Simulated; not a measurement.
Zero-point energy: PBE-D3(BJ) against PBE0-D3(BJ) for 8 period-3 main-group species (kcal/mol; each level at its own relaxed geometries; where no basis is named, def2-TZVP; DFT functionals carry a dispersion term only where D3 is named).

```
species                                                                          quantity  PBE-D3(BJ)  PBE0-D3(BJ)  PBE-D3(BJ) − PBE0-D3(BJ)
-------------------------------------------------------------  --------------------------  ----------  -----------  ------------------------
C4H7Cl (SMILES CC/C=C\Cl), singlet                             harmonic zero-point energy       60.81        62.79                     -1.98
C2H8NSi (charge +1), CC[SiH]=[NH2+] (C1), singlet              harmonic zero-point energy       61.45        63.35                     -1.91
isotetrasilane (SMILES [SiH3][SiH]([SiH3])[SiH3]), singlet     harmonic zero-point energy       50.70        52.32                     -1.62
SiH2(Me)2 (SMILES C[SiH2]C), singlet                           harmonic zero-point energy       54.92        56.48                     -1.56
C4H3Cl2 (charge +1), bonds 3 C–C, 2 C–Cl, 3 C–H (C1), singlet  harmonic zero-point energy       32.70        34.03                     -1.32
[SiF(OH)2]+, singlet                                           harmonic zero-point energy       19.44        20.17                     -0.73
Al(O)H, singlet                                                harmonic zero-point energy        5.37         5.65                     -0.28
[SiFCl2]+, singlet                                             harmonic zero-point energy        4.26         4.47                     -0.21
```

Over these rows PBE-D3(BJ) lies above PBE0-D3(BJ) in 0 and below it in 8. Mean signed difference -1.20 kcal/mol (median -1.44), mean absolute 1.20 kcal/mol. Range: -1.98 (C4H7Cl (SMILES CC/C=C\Cl), singlet) to -0.21 ([SiFCl2]+, singlet); the mean absolute value is 3.2 % of the mean PBE0-D3(BJ) value.

PBE0-D3(BJ) is itself an approximate functional, so these are differences between two approximations. How the rows were picked: each rests on the lowest structure that PBE0-D3(BJ) found for a species, here main-group singlets alone, and only if it has the bonds drawn (isomer and cluster sets apart). 8 such values of this class stand on points that pass the checks (modes over 15 cm⁻¹, clear bonding, no singlet with degenerate open orbitals and, where defined, T1 under 0.022 for singlets or 0.03 for open shells and <S²> within 0.1 of the pure value); species with a large T1 in CCSD(T) are not taken. For 8 of them PBE-D3(BJ) reaches like points (same bonds, angles within 12°, torsions within 30°, angle sums at three-coordinate atoms within 8°) that pass too. All of them are shown. Differences are taken before rounding.

C4H3Cl2 (charge +1), bonds 3 C–C, 2 C–Cl, 3 C–H (C1), singlet: The multiplicity was held at 1; other spin states were not compared, and one may lie lower.
